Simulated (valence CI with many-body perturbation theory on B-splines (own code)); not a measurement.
## Sg XXXIV: calculated level list

Calculated by relativistic CI+MBPT: five valence electrons over a frozen Dirac-Fock core [Xe] 4f14, radial functions for each j: 7 s, 7 p, 8 d, 6 f, 4 g, 1 h, with the one-electron correlation potential Σ1 (screened to all orders), the two-electron term Σ2, the three-electron term Σ3, Breit, model QED; selected single and double excitations, second order for the rest (own B-spline code, finite nucleus).

The last digits are not significant, and no measured levels were compared; by estimate large intervals hold to a few tenths of a per cent, small ones and those within an open d or f shell to about a per cent. The list stops below the first excitations out of the core. Only levels of the ground parity were solved; by the run's estimate the other parity begins above the list, which can be wrong where configurations are misplaced.

Levels 1 to 37 of 37, with energies above the lowest level, (5d3/2^4 5d5/2) J=5/2. "Leading %" is the weight of the configuration and term that name the level; weights of strongly mixed levels are sums over their largest components and can fall short. In the jj column 3d3/2^4 stands for four electrons in 3d with j = 3/2. Lifetimes count E1, E2, E3, M1 and M2 decay at the calculated energies, and are blank where another channel may lead or the interval is too uncertain; long ones can be off by a factor of two.

```
No.  Configuration  Term     J  E (eV)  Leading %  Second component  Lifetime               Leading jj
  1            5d⁵    ²D   5/2    0.00         26       23 % 5d⁵ ⁴P               5d3/2^4 5d5/2 (98 %)
  2            5d⁵    ⁶S   5/2   23.57         32       22 % 5d⁵ ²F   4.67 μs   5d3/2^3 5d5/2^2 (97 %)
  3            5d⁵    ⁴G   7/2   26.94         30       24 % 5d⁵ ²F   9.89 μs   5d3/2^3 5d5/2^2 (99 %)
  4            5d⁵    ⁴D   3/2   27.39         39       26 % 5d⁵ ⁴P   4.72 μs   5d3/2^3 5d5/2^2 (99 %)
  5            5d⁵    ²H  11/2   27.80         46       30 % 5d⁵ ⁴G             5d3/2^3 5d5/2^2 (99 %)
  6            5d⁵    ²G   9/2   29.05         35       24 % 5d⁵ ⁴G   3.26 ms   5d3/2^3 5d5/2^2 (98 %)
  7            5d⁵    ²D   5/2   30.02         37       23 % 5d⁵ ⁴D    202 μs   5d3/2^3 5d5/2^2 (97 %)
  8            5d⁵    ⁴P   1/2   31.09         36       34 % 5d⁵ ²S    814 μs   5d3/2^3 5d5/2^2 (96 %)
  9            5d⁵    ²F   7/2   31.23         40       36 % 5d⁵ ²G    261 μs   5d3/2^3 5d5/2^2 (99 %)
 10            5d⁵    ²D   3/2   36.30         64       18 % 5d⁵ ⁴F   55.2 μs   5d3/2^3 5d5/2^2 (96 %)
 11            5d⁵    ⁶S   5/2   50.19         38       26 % 5d⁵ ²D   2.35 μs   5d3/2^2 5d5/2^3 (96 %)
 12            5d⁵    ⁴D   7/2   52.81         52       42 % 5d⁵ ⁴G   4.09 μs   5d3/2^2 5d5/2^3 (99 %)
 13            5d⁵    ⁴G  11/2   53.39         50       49 % 5d⁵ ²I   6.10 μs   5d3/2^2 5d5/2^3 (99 %)
 14            5d⁵    ⁴G   9/2   53.74         64       34 % 5d⁵ ²G   6.10 μs   5d3/2^2 5d5/2^3 (98 %)
 15            5d⁵    ⁴D   1/2   54.66         78       18 % 5d⁵ ²S   3.28 μs   5d3/2^2 5d5/2^3 (98 %)
 16            5d⁵    ²I  13/2   55.22        100                     30.2 μs  5d3/2^2 5d5/2^3 (100 %)
 17            5d⁵    ⁴P   3/2   55.41         53       35 % 5d⁵ ⁴F   2.46 μs   5d3/2^2 5d5/2^3 (98 %)
 18            5d⁵    ²F   5/2   55.60         42       32 % 5d⁵ ⁴D   4.35 μs   5d3/2^2 5d5/2^3 (98 %)
 19            5d⁵    ²H   9/2   57.52         52       48 % 5d⁵ ⁴F   3.80 μs   5d3/2^2 5d5/2^3 (99 %)
 20            5d⁵    ²G   7/2   58.00         61       36 % 5d⁵ ²F   12.2 μs   5d3/2^2 5d5/2^3 (99 %)
 21            5d⁵    ⁴F   5/2   58.32         65       26 % 5d⁵ ²D   3.56 μs   5d3/2^2 5d5/2^3 (99 %)
 22            5d⁵    ²D   3/2   58.41         82       16 % 5d⁵ ⁴D   9.02 μs   5d3/2^2 5d5/2^3 (96 %)
 23            5d⁵    ⁴P   1/2   60.12         49       43 % 5d⁵ ²P   4.97 μs   5d3/2^2 5d5/2^3 (93 %)
 24            5d⁵    ²G   7/2   60.50         48       32 % 5d⁵ ²F   7.11 μs   5d3/2^2 5d5/2^3 (98 %)
 25            5d⁵    ²G   9/2   62.88         80       10 % 5d⁵ ²H   13.0 μs   5d3/2^2 5d5/2^3 (98 %)
 26            5d⁵    ²P   3/2   66.59         74       23 % 5d⁵ ²D   12.1 μs   5d3/2^2 5d5/2^3 (98 %)
 27            5d⁵    ²D   5/2   68.00         81        9 % 5d⁵ ²F   7.47 μs   5d3/2^2 5d5/2^3 (97 %)
 28            5d⁵    ⁴P   5/2   80.14         34       26 % 5d⁵ ²F   1.57 μs     5d3/2 5d5/2^4 (98 %)
 29            5d⁵    ²F   7/2   82.89         28       27 % 5d⁵ ⁴F   2.28 μs     5d3/2 5d5/2^4 (99 %)
 30            5d⁵    ⁴D   3/2   83.52         32       28 % 5d⁵ ²D   1.84 μs     5d3/2 5d5/2^4 (99 %)
 31            5d⁵    ²H  11/2   83.78         54       26 % 5d⁵ ²I   2.92 μs     5d3/2 5d5/2^4 (99 %)
 32            5d⁵    ²G   9/2   85.34         49       20 % 5d⁵ ⁴F   3.19 μs     5d3/2 5d5/2^4 (98 %)
 33            5d⁵    ²D   5/2   86.55         57       23 % 5d⁵ ²F   2.90 μs     5d3/2 5d5/2^4 (97 %)
 34            5d⁵    ²G   7/2   87.42         49       37 % 5d⁵ ²F   3.16 μs     5d3/2 5d5/2^4 (98 %)
 35            5d⁵    ²P   1/2   88.92         42       38 % 5d⁵ ²S   3.12 μs     5d3/2 5d5/2^4 (96 %)
 36            5d⁵    ²D   3/2   93.78         73       15 % 5d⁵ ²P   2.51 μs     5d3/2 5d5/2^4 (97 %)
 37            5d⁵    ²D   5/2  112.44         36       24 % 5d⁵ ²F   1.37 μs           5d5/2^5 (98 %)
```

The ionisation energy to 5d⁴ ³P0 of the next ion comes out as 1074.9 eV (NIST: 1073 ± 5 eV (theoretical)). All 37 levels together are meant to be complete up to 114.13 eV.

Time and hardware: the calculation behind this took 5.3 min (wall time) on one thread of Arm Neoverse V1. The host was shared with other jobs, which can slow a run.
